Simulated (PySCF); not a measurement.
# [V(NCO)6]3-: what the settings change

The complex [V(NCO)6]3- (charge -3) contains V(III), shell d2. The structure is a PBE0-D3(BJ)/def2-SVP, IEF-PCM water geometry optimised for multiplicity 3; coordination octahedral, point group C1, metal–donor distances 2.03–2.08 Å.

```
19

V     0.0000    0.0000    0.0000
N     0.0018    2.0339    0.0003
C     0.0317    3.2210    0.0203
O     0.0599    4.4191    0.0386
N     0.0014   -2.0339    0.0003
C     0.0052   -3.2214    0.0109
O     0.0088   -4.4200    0.0206
N     0.0004   -0.0011    2.0744
C     0.0258   -0.0460    3.2590
O     0.0494   -0.0882    4.4618
N     0.0004   -0.0011   -2.0750
C     0.0263    0.0054   -3.2604
O     0.0503    0.0113   -4.4640
N     2.0339    0.0003   -0.0009
C     3.2213    0.0159   -0.0159
O     4.4197    0.0306   -0.0297
N    -2.0339   -0.0001   -0.0009
C    -3.2215   -0.0094   -0.0063
O    -4.4200   -0.0181   -0.0115
```

Method (PySCF 2.14, density fitting): CASSCF(2,5) with orbitals averaged over all microstates of the shell, strongly contracted NEVPT2 on the averaged canonical orbitals; basis x2c-TZVPall on the metal, x2c-SVPall elsewhere; spin-free X2C; IEF-PCM water; spin-orbit coupling by state interaction with the mean-field operator over all roots.

Base run: NEVPT2 ground state 3T1g-like, next 3T1g-like at 213, then 1T2g-like at 11331 cm⁻¹, 10Dq(CASSCF) 16815, B(CASSCF) 952, ζ 192 cm⁻¹, μeff(300 K) 2.71 μB.

(1) What happens with orbitals averaged over the highest spin alone?

3T1g-like (213 cm⁻¹) lies within 300 cm⁻¹ of 3T1g-like at NEVPT2 level, inside the method's error: they are parts of one split term, whose order is undecided, and g values and low-temperature moments can hang on it. NEVPT2 lifts 3T2g-like from 14528 to 16960 cm⁻¹; on the d shell alone it tends to overshoot states that fill the eg-type orbitals. NEVPT2 on the d shell alone tends to put d–d bands too high for such charged or covalently bound ions.

## Answers

(1) NEVPT2 ground state 3T1g-like, next 3T1g-like at 214, then 1T2g-like at 11396 cm⁻¹, 10Dq(CASSCF) 16804, B(CASSCF) 962, ζ 194 cm⁻¹, μeff(300 K) 2.70 μB.

Run times: two timed runs behind this (inputs of 19 atoms) took 1.8 min of wall time each, on one thread of Arm Neoverse V1. The hosts were shared with other jobs.
